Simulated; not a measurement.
Geometry optimisation, DFT PBE-D3(BJ), scalar-relativistic, plane waves, PAW.

Input:

```yaml
accuracy: low
crystal:
  lattice:
    - [7.785993, 0.0, 0.0]
    - [0.0, 7.785993, 0.0]
    - [0.0, 0.0, 7.785993]
  atoms:
    - { symbol: O, position: [0.9027704, 0.7185292, 0.061541] }
    - { symbol: C, position: [1.0133787, 0.6206023, 0.0636958] }
    - { symbol: O, position: [0.4030129, 0.8171128, 0.7104489] }
    - { symbol: C, position: [0.4024531, 0.7611002, 0.5737346] }
    - { symbol: O, position: [0.743129, 0.1894172, 0.4901705] }
    - { symbol: C, position: [0.870826, 0.2062901, 0.5625398] }
    - { symbol: O, position: [0.6356507, 0.5776445, 0.8930418] }
    - { symbol: C, position: [0.5473233, 0.523309, 0.7878066] }
    - { symbol: S, position: [0.4403836, 0.4799126, 0.2631435] }
    - { symbol: H, position: [0.5826515, 0.3922976, 0.2221618] }
    - { symbol: H, position: [0.5279378, 0.6216708, 0.3059793] }
    - { symbol: S, position: [0.5481924, 0.067663, -0.046531] }
    - { symbol: H, position: [0.4787737, 0.2250516, -0.0489669] }
    - { symbol: H, position: [0.5645815, 0.066617, 0.1247184] }
    - { symbol: S, position: [0.799895, 0.8335533, 0.7092525] }
    - { symbol: H, position: [0.9617536, 0.8917747, 0.7064048] }
    - { symbol: H, position: [0.749184, 0.938823, 0.582988] }
    - { symbol: S, position: [0.0234875, 0.2407286, 1.0399023] }
    - { symbol: H, position: [0.093718, 0.3503423, 0.9274365] }
    - { symbol: H, position: [-0.0139928, 0.1246174, 0.9186198] }
basis:
  ecutwfc: 420.0
kpoints:
  mp_grid: { grid: [1, 1, 1] }
hamiltonian:
  xc: pbe
  dispersion: d3bj
scf:
  occupations: { method: fermi_dirac, width: 0.02 }
  lower_state_search: "off"
relax:
  f_tol: 0.3
  max_steps: 15
  adjacent_minimum: "off"
```

Run as:

```bash
$ dft run input.yaml --threads 1 --pin off --max-ram 3072MiB --backend cpu --events-out ev --progress --plain --runs-dir out
```

Q: Where does it end, and by what steps?

A: The run ended unconverged. Limits of this set-up: coarse k mesh, low accuracy level. After 14 steps the energy has fallen by 1.638 eV; H13 moved furthest, 1.84 Å.

```
step  energy less start (eV)  largest force component (eV/Å)  accepted
   0                  0.0000                           1.728       yes
   1                 -0.5554                           0.851       yes
   2                 -0.8037                           3.172       yes
   3                 -0.9668                           2.529       yes
   4                 -1.0230                           2.173       yes
   5                 -1.2092                           0.989       yes
   6                 -1.3215                           0.455       yes
   7                 -1.3802                           1.574       yes
   8                 -1.4558                           0.975       yes
   9                 -1.4978                           1.276       yes
  10                 -1.5616                           0.413       yes
  11                 -1.5901                           0.809       yes
  12                 -1.6121                           1.034       yes
  13                 -1.5916                           2.288        no
  14                 -1.6376                           0.307       yes
```

```xyz
20
Lattice="7.7860 0.0000 0.0000 0.0000 7.7860 0.0000 0.0000 0.0000 7.7860" Properties=species:S:1:pos:R:3
O 6.865 5.588 1.552
C 7.713 5.526 0.794
O 2.821 6.875 4.788
C 3.639 7.126 4.039
O 6.386 2.372 3.542
C 7.270 2.344 4.260
O 4.807 3.917 6.456
C 3.735 3.539 6.418
S 3.064 3.702 2.344
H 4.155 2.990 1.969
H 3.514 4.814 1.706
S 3.960 -0.223 0.255
H 2.728 0.362 0.299
H 4.127 -0.080 1.596
S 7.055 6.543 5.315
H 8.126 7.176 4.790
H 6.323 6.770 4.196
S 0.502 1.905 8.079
H 1.252 2.559 7.157
H -0.254 1.305 7.123
```

Time of the run: 39 s on 1 thread of Arm Neoverse V1, on a shared host, peak memory 0.43 GiB.
